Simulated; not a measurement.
**Nudged elastic band run: Si$_{20}$H$_{10}$OF$_{3}$**

Input:

```yaml
crystal:
  lattice:
    - [7.67918, 0.0, 0.0]
    - [0.0, 7.67918, 0.0]
    - [0.0, 0.0, 19.79802]
  atoms:
    - { symbol: H, position: [0.409392, 0.0, 0.0505101] }
    - { symbol: H, position: [0.090608, 0.0, 0.0505101] }
    - { symbol: H, position: [0.909392, 0.0, 0.0505101] }
    - { symbol: H, position: [0.590608, 0.0, 0.0505101] }
    - { symbol: H, position: [0.409392, 0.5, 0.0505101] }
    - { symbol: H, position: [0.090608, 0.5, 0.0505101] }
    - { symbol: H, position: [0.909392, 0.5, 0.0505101] }
    - { symbol: H, position: [0.590608, 0.5, 0.0505101] }
    - { symbol: Si, position: [0.25, 0.0, 0.0942266] }
    - { symbol: Si, position: [0.75, 0.0, 0.0942266] }
    - { symbol: Si, position: [0.25, 0.5, 0.0942266] }
    - { symbol: Si, position: [0.75, 0.5, 0.0942266] }
    - { symbol: Si, position: [0.25036276, 0.24953737, 0.16119398] }
    - { symbol: Si, position: [0.7498533, 0.25027818, 0.16049383] }
    - { symbol: Si, position: [0.25018235, 0.75031341, 0.16449323] }
    - { symbol: Si, position: [0.74983371, 0.74981134, 0.16409407] }
    - { symbol: Si, position: [-0.00090777, 0.25110126, 0.22647697] }
    - { symbol: Si, position: [0.50108912, 0.25006114, 0.22696591] }
    - { symbol: Si, position: [-0.00084714, 0.74850052, 0.23425153] }
    - { symbol: Si, position: [0.50084848, 0.74871506, 0.23457613] }
    - { symbol: Si, position: [-0.00664116, 0.00780103, 0.29819818] }
    - { symbol: Si, position: [0.50628834, 0.00720997, 0.29932211] }
    - { symbol: Si, position: [-0.00167863, 0.49125239, 0.29981022] }
    - { symbol: Si, position: [0.50179358, 0.49101673, 0.29988386] }
    - { symbol: Si, position: [0.2493267, 0.10451701, 0.34423091] }
    - { symbol: Si, position: [0.75076299, 0.09753918, 0.35916043] }
    - { symbol: Si, position: [0.24999978, 0.41000974, 0.35673112] }
    - { symbol: Si, position: [0.75010934, 0.40972319, 0.35945885] }
    - { symbol: F, position: [0.75603035, 0.02606835, 0.43789579] }
    - { symbol: F, position: [0.24950876, 0.46825164, 0.43659559] }
    - { symbol: F, position: [0.75052611, 0.48192659, 0.43728094] }
    - { symbol: O, position: [0.24037925, 0.99959607, 0.43775498] }
    - { symbol: H, position: [0.3323985, 1.04209171, 0.46786525] }
    - { symbol: H, position: [0.12748184, 1.02029119, 0.45964688] }
magnetization:
  spin_polarized: true
basis:
  ecutwfc: 420.0
kpoints:
  mp_grid: { grid: [2, 2, 1] }
hamiltonian:
  xc: pbe
  pseudopotentials: { kind: paw, paw: { folder: soft_1 } }
scf:
  occupations: { method: fermi_dirac, width: 0.05 }
  lower_state_search: "off"
neb:
  images: 3
  f_tol: 0.05
  initial_path: idpp
  max_iterations: 33
  constraints: [{ sites: [0, 1, 2, 3, 4, 5, 6, 7, 8, 9, 10, 11] }]
  final_atoms:
    - { symbol: H, position: [0.40939201, 0.0, 0.0505101] }
    - { symbol: H, position: [0.09060797, 0.0, 0.0505101] }
    - { symbol: H, position: [0.90939198, 0.0, 0.0505101] }
    - { symbol: H, position: [0.59060795, 0.0, 0.0505101] }
    - { symbol: H, position: [0.40939201, 0.49999998, 0.0505101] }
    - { symbol: H, position: [0.09060797, 0.49999998, 0.0505101] }
    - { symbol: H, position: [0.90939198, 0.49999998, 0.0505101] }
    - { symbol: H, position: [0.59060795, 0.49999998, 0.0505101] }
    - { symbol: Si, position: [0.24999999, 0.0, 0.09422659] }
    - { symbol: Si, position: [0.74999997, 0.0, 0.09422659] }
    - { symbol: Si, position: [0.24999999, 0.49999998, 0.09422659] }
    - { symbol: Si, position: [0.74999997, 0.49999998, 0.09422659] }
    - { symbol: Si, position: [0.25191311, 0.24960289, 0.16118973] }
    - { symbol: Si, position: [0.74861802, 0.25016422, 0.16055524] }
    - { symbol: Si, position: [0.251162, 0.75030102, 0.16443917] }
    - { symbol: Si, position: [0.74898174, 0.74990973, 0.16394017] }
    - { symbol: Si, position: [-0.0006221, 0.25462869, 0.22507113] }
    - { symbol: Si, position: [0.50112027, 0.24707702, 0.22822018] }
    - { symbol: Si, position: [-0.00087759, 0.7485696, 0.23316864] }
    - { symbol: Si, position: [0.5010845, 0.74917089, 0.2352759] }
    - { symbol: Si, position: [-0.00702589, 0.0096826, 0.29495136] }
    - { symbol: Si, position: [0.50546335, 0.00500015, 0.30245451] }
    - { symbol: Si, position: [-0.00206682, 0.49298978, 0.2994918] }
    - { symbol: Si, position: [0.50258656, 0.49051215, 0.29982302] }
    - { symbol: Si, position: [0.24520616, 0.10547709, 0.34399587] }
    - { symbol: Si, position: [0.75555144, 0.09795439, 0.35860246] }
    - { symbol: Si, position: [0.2497764, 0.41014246, 0.35541892] }
    - { symbol: Si, position: [0.75078223, 0.40976208, 0.35930794] }
    - { symbol: F, position: [0.78312855, 0.02479468, 0.43681365] }
    - { symbol: F, position: [0.24777258, 0.45498724, 0.43704704] }
    - { symbol: F, position: [0.75247039, 0.48195342, 0.43709517] }
    - { symbol: O, position: [0.20772222, 1.03439294, 0.44195325] }
    - { symbol: H, position: [0.24092231, 1.13169467, 0.47137808] }
    - { symbol: H, position: [0.08134598, 1.0173256, 0.44830403] }
  order_check: true
```

Launched with:

```bash
$ dft run input.yaml --threads 4 --pin off --max-ram 10240MiB --backend cpu --events-out ev --progress --plain --runs-dir out
```

Output, in part (warnings, iteration lines):

```
NEB end point (image 0): max|allowed force component| = 2.062e-2 eV/Å (the criterion of neb.relax_end_points is 1.000e-2)
NEB end point (image 4): max|allowed force component| = 1.893e-2 eV/Å (the criterion of neb.relax_end_points is 1.000e-2)
NEB iter   1: max|band force component| = 1.315e0 eV/Å  barrier→ = 0.0854 eV  barrier← = 0.0925 eV  Δτ_max = 0.1402 Å  (55 SCF iters)
NEB iter   2: max|band force component| = 5.468e-1 eV/Å  barrier→ = 0.0138 eV  barrier← = 0.0209 eV  Δτ_max = 0.1179 Å  (24 SCF iters)
NEB iter   3: max|band force component| = 1.525e-1 eV/Å  barrier→ = 0.0070 eV  barrier← = 0.0141 eV  CI = image 1  Δτ_max = 0.1915 Å  (27 SCF iters)
NEB iter   4: max|band force component| = 4.160e-1 eV/Å  barrier→ = 0.0152 eV  barrier← = 0.0222 eV  CI = image 1  Δτ_max = 0.0966 Å  (26 SCF iters)
NEB iter   5: max|band force component| = 5.942e-2 eV/Å  barrier→ = -0.0011 eV  barrier← = 0.0060 eV  CI = image 1  Δτ_max = 0.0535 Å  (23 SCF iters)
NEB iter   6: max|band force component| = 4.876e-2 eV/Å  barrier→ = -0.0008 eV  barrier← = 0.0063 eV  CI = image 1  CI's point: of a kind that is not told: the force calls were inconclusive, a negative curvature could not be distinguished from the path's own, the only one lies far off the path, or fixed occupations may fill a level only in part  Δτ_max = 0.0000 Å  (318 SCF iters)
```

The forces met the threshold. The highest image is an end point: on this band no image between the ends rises above it. Limits of this set-up: thin slab, slab without dipole correction, no dispersion correction for a molecule that may bind weakly.

Final band:

```
image  path coordinate (Å)  energy (eV)
    0                 0.00        0.000
    1                 0.11       -0.001
    2                 0.47       -0.003
    3                 0.82       -0.006
    4                 1.18       -0.007
```

Time of the run: 7.5 min on 4 threads of Arm Neoverse V2 (shared host), peak memory 4.6 GiB.
